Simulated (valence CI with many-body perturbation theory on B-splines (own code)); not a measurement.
## Lv CIV: electric-dipole lines

Computed by relativistic CI+MBPT: three valence electrons over a frozen Dirac-Fock core [Ne], a basis of 11 s, 11 p, 9 d, 7 f, 5 g, 2 h, 1 i functions for each j, with the one-electron correlation potential Σ1 (screened to all orders), the two-electron term Σ2, the three-electron term Σ3, Breit, model QED; selected single and double excitations, second order for the rest (own B-spline code, finite nucleus).

The last digits are not significant, and no measured levels were compared; by estimate large intervals hold to a few tenths of a per cent, small ones and those within an open d or f shell to about a per cent. The start configuration was taken from a lighter ion of the sequence.

Lines 1 to 50 of 264 in falling wavelength, among levels below 9517.8 eV, chosen from the strongest by gf and those to the six lowest levels. Wavelengths and rates use the calculated energies. Electric multipoles are in the length gauge, E1 and E2 with the static RPA response of the core. Weak lines are less certain than strong ones. Lines between different terms over intervals too small for the method are left out, as are lines whose strength nearly cancels. The highest levels of a list are the least certain.

Levels are named by their leading jj configuration (3d3/2^4 stands for four electrons in 3d with j = 3/2), which in mixed levels can hold well under half, so a name can repeat and another be missing. Letters in brackets count levels of one name in rising energy.

| λ vac (Å) | Upper | Lower | A (s⁻¹) | log gf | Branch % |
| --- | --- | --- | --- | --- | --- |
| 46.51 | (3s 3p1/2 3p3/2) J=3/2 [a] | (3s^2 3p3/2) J=3/2 | 3.49e+09 | -2.34 | 0.1 |
| 46.23 | (3p1/2 3d3/2 3d5/2) J=9/2 | (3s 3d3/2 3d5/2) J=7/2 [b] | 1.90e+10 | -1.22 | 0.5 |
| 41.36 | (3s 3p1/2 3p3/2) J=5/2 | (3s^2 3p3/2) J=3/2 | 3.47e+10 | -1.27 | 41.9 |
| 41.17 | (3s 3p1/2 3d5/2) J=7/2 | (3s^2 3d5/2) J=5/2 | 4.59e+10 | -1.03 | 1.2 |
| 40.81 | (3s 3p1/2 3d3/2) J=3/2 [a] | (3s 3p1/2 3p3/2) J=3/2 [b] | 9.37e+08 | -3.03 | 0.0 |
| 40.29 | (3p1/2 3d3/2 3d5/2) J=9/2 | (3s 3d3/2 3d5/2) J=7/2 [a] | 2.57e+10 | -1.20 | 0.6 |
| 39.11 | (3p1/2 3p3/2 3d3/2) J=7/2 | (3s 3p3/2 3d3/2) J=7/2 | 3.51e+10 | -1.19 | 0.0 |
| 38.65 | (3p1/2 3p3/2 3d5/2) J=5/2 [a] | (3s 3p3/2 3d5/2) J=3/2 [a] | 4.53e+10 | -1.22 | 0.0 |
| 37.71 | (3s 3p1/2^2) J=1/2 | (3s^2 3p1/2) J=1/2 | 9.24e+10 | -1.40 | 100.0 |
| 37.68 | (3s 3p1/2 3p3/2) J=3/2 [b] | (3s^2 3p3/2) J=3/2 | 5.92e+10 | -1.30 | 0.1 |
| 37.22 | (3s 3p1/2 3d3/2) J=3/2 [a] | (3s 3p1/2 3p3/2) J=5/2 | 8.45e+09 | -2.15 | 0.4 |
| 36.76 | (3p1/2^2 3p3/2) J=3/2 | (3s 3p1/2 3p3/2) J=3/2 [b] | 8.51e+10 | -1.16 | 0.2 |
| 36.43 | (3p1/2^2 3d5/2) J=5/2 | (3s 3p1/2 3d5/2) J=3/2 | 6.51e+10 | -1.11 | 1.6 |
| 36.33 | (3p1/2 3p3/2 3d5/2) J=3/2 [a] | (3s 3p3/2 3d5/2) J=5/2 [a] | 8.61e+10 | -1.17 | 0.1 |
| 36.28 | (3p1/2 3p3/2^2) J=5/2 | (3s 3p3/2^2) J=5/2 | 5.66e+10 | -1.17 | 0.1 |
| 36.20 | (3s 3p1/2 3d3/2) J=5/2 | (3s 3p1/2 3p3/2) J=3/2 [b] | 2.36e+10 | -1.56 | 15.8 |
| 36.02 | (3p1/2^2 3d5/2) J=5/2 | (3s 3p1/2 3d5/2) J=5/2 [b] | 7.11e+10 | -1.08 | 1.7 |
| 35.65 | (3p1/2 3p3/2 3d3/2) J=5/2 [a] | (3p1/2 3p3/2^2) J=5/2 | 6.50e+10 | -1.13 | 0.1 |
| 35.53 | (3p1/2 3p3/2 3d5/2) J=7/2 [b] | (3s 3p3/2 3d5/2) J=7/2 [a] | 4.69e+10 | -1.15 | 0.1 |
| 35.04 | (3s 3p1/2 3p3/2) J=1/2 | (3s^2 3p3/2) J=3/2 | 6.52e+10 | -1.62 | 0.0 |
| 34.74 | (3p1/2 3p3/2 3d5/2) J=5/2 [b] | (3s 3p3/2 3d5/2) J=7/2 [a] | 7.51e+10 | -1.09 | 0.0 |
| 34.65 | (3p1/2 3p3/2^2) J=3/2 | (3s 3p3/2^2) J=5/2 | 1.14e+11 | -1.09 | 0.0 |
| 34.39 | (3p1/2 3p3/2 3d5/2) J=7/2 [a] | (3s 3p3/2 3d5/2) J=9/2 | 1.01e+11 | -0.84 | 0.1 |
| 34.24 | (3p1/2^2 3d3/2) J=3/2 | (3s 3p1/2 3d3/2) J=5/2 | 1.50e+11 | -0.98 | 25.4 |
| 34.13 | (3p1/2 3p3/2 3d3/2) J=5/2 [b] | (3s 3p3/2 3d3/2) J=7/2 | 1.11e+11 | -0.94 | 0.0 |
| 34.01 | (3p1/2^2 3d5/2) J=5/2 | (3s 3p1/2 3d5/2) J=7/2 | 1.38e+11 | -0.84 | 3.3 |
| 33.85 | (3s 3p1/2 3d3/2) J=3/2 [a] | (3s 3p1/2 3p3/2) J=3/2 [a] | 2.68e+10 | -1.73 | 1.2 |
| 33.82 | (3p1/2^2 3p3/2) J=3/2 | (3s 3p1/2 3p3/2) J=5/2 | 1.32e+11 | -1.04 | 0.4 |
| 33.81 | (3p1/2 3p3/2 3d5/2) J=9/2 | (3s 3p3/2 3d5/2) J=9/2 | 7.05e+10 | -0.92 | 0.1 |
| 33.75 | (3p1/2^2 3d3/2) J=3/2 | (3p1/2^2 3p3/2) J=3/2 | 1.06e+11 | -1.14 | 17.9 |
| 33.35 | (3s 3p1/2 3d3/2) J=5/2 | (3s 3p1/2 3p3/2) J=5/2 | 2.31e+10 | -1.64 | 15.5 |
| 31.84 | (3p1/2 3d3/2 3d5/2) J=9/2 | (3p1/2 3p3/2 3d5/2) J=9/2 | 6.02e+10 | -1.04 | 1.5 |
| 31.01 | (3p1/2^2 3p3/2) J=3/2 | (3s 3p1/2 3p3/2) J=3/2 [a] | 1.67e+10 | -2.02 | 0.0 |
| 31.01 | (3s 3p1/2 3d3/2) J=1/2 | (3s 3p1/2 3p3/2) J=3/2 [b] | 2.29e+09 | -3.18 | 0.0 |
| 29.27 | (3s 3p1/2 3d3/2) J=3/2 [b] | (3s 3p1/2 3p3/2) J=3/2 [b] | 2.37e+09 | -2.91 | 0.0 |
| 29.15 | (3s^2 3d3/2) J=3/2 | (3s^2 3p3/2) J=3/2 | 4.45e+08 | -3.64 | 0.0 |
| 27.37 | (3s 3p1/2 3d3/2) J=3/2 [b] | (3s 3p1/2 3p3/2) J=5/2 | 2.10e+10 | -2.02 | 0.0 |
| 26.82 | (3s 3p1/2 3d3/2) J=1/2 | (3s 3p1/2 3p3/2) J=3/2 [a] | 1.27e+10 | -2.56 | 0.0 |
| 25.51 | (3s 3p1/2 3d3/2) J=3/2 [b] | (3s 3p1/2 3p3/2) J=3/2 [a] | 1.63e+09 | -3.20 | 0.0 |
| 13.19 | (3s 3p1/2 3d5/2) J=5/2 [b] | (3s^2 3d3/2) J=3/2 | 5.55e+11 | -1.06 | 13.4 |
| 12.95 | (3p1/2^2 3d5/2) J=5/2 | (3s 3p1/2 3d3/2) J=3/2 [b] | 5.25e+11 | -1.10 | 12.7 |
| 12.93 | (3p1/2 3p3/2 3d5/2) J=9/2 | (3s 3p3/2 3d3/2) J=7/2 | 3.68e+11 | -1.03 | 0.5 |
| 12.67 | (3s 3p3/2 3d5/2) J=3/2 [a] | (3s 3p3/2^2) J=3/2 | 1.50e+12 | -0.84 | 4.8 |
| 12.56 | (3s 3p1/2 3d5/2) J=5/2 [a] | (3s 3p1/2 3p3/2) J=3/2 [b] | 1.57e+09 | -3.65 | 0.0 |
| 12.32 | (3s 3d3/2 3d5/2) J=3/2 [b] | (3s 3p3/2 3d3/2) J=1/2 [c] | 1.46e+12 | -0.88 | 0.4 |
| 12.31 | (3s 3d3/2 3d5/2) J=5/2 [b] | (3s 3p3/2 3d3/2) J=5/2 [b] | 1.26e+12 | -0.77 | 0.4 |
| 12.31 | (3s 3d3/2 3d5/2) J=7/2 [b] | (3s 3p3/2 3d3/2) J=5/2 [b] | 3.44e+12 | -0.20 | 1.2 |
| 12.30 | (3p1/2 3d3/2 3d5/2) J=7/2 | (3p1/2 3p3/2 3d3/2) J=7/2 | 7.93e+11 | -0.84 | 16.1 |
| 12.21 | (3s 3p1/2 3d5/2) J=3/2 | (3s 3p1/2 3p3/2) J=1/2 | 2.99e+12 | -0.57 | 40.3 |
| 12.20 | (3s 3p1/2 3d5/2) J=5/2 [a] | (3s 3p1/2 3p3/2) J=5/2 | 1.14e+11 | -1.82 | 2.8 |

Time and hardware: the run behind this took 1.8 min on one thread of Intel Xeon at 2.6 GHz (Ice Lake). The host was shared with other jobs, which can slow a run.
